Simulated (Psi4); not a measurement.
Here is a job for Psi4.
```
memory 2 GB

molecule mol {
1 2
F     0.614617   -0.468379   -1.416382
S    -0.000000    0.000000   -0.000000
F     1.317048   -0.549097    0.753092
F    -0.700644   -1.443047    0.173163
F    -1.317048    0.549097   -0.753092
F     0.700644    1.443047   -0.173163
F    -0.614617    0.468379    1.416382
}

set {
  basis sto-3g
  reference uhf
  freeze_core true
}

energy('ccsd(t)')
print_variables()
```

Q: Give the MP2 correlation energy at the level CCSD(T)/STO-3G (Psi4).

A: -0.2632 Eh

Q: Give the number of basis functions at the level CCSD(T)/STO-3G.

A: 39

Q: What is the computed nuclear repulsion energy (CCSD(T)/STO-3G)?

A: 548.6400 Eh

Q: Estimate the total energy that CCSD(T)/STO-3G returns for this input.

A: -980.788958 Ha

These values belong to the state on which the SCF converged, which isn't shown to be the lowest.
